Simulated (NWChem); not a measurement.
```json
[
 {"": "A", "SMILES": "C[Se]C", "formula": "C2H6Se", "geometry optimised at": "PBE0/def2-SVP"},
 {"": "B", "SMILES": "C[O][ZnH]", "formula": "CH4OZn", "geometry optimised at": "PBE0/def2-SVP"},
 {"": "C", "SMILES": "C[O][CdH]", "formula": "CH4CdO", "geometry optimised at": "PBE0/def2-SVP"},
 {"": "D", "SMILES": "[TeH]OC", "formula": "CH4OTe", "geometry optimised at": "PBE0/def2-SVP"}
]
```

Problem. Rank by lowest singlet excitation energy, lowest first, as NWChem gives it at PBE0/def2-SVPD, TDA; def2 core potentials past Kr. Flexible species stand in one conformer each, which need not be the lowest.

Solution. D (3.03 eV), A (4.71 eV), C (4.99 eV), B (5.40 eV)
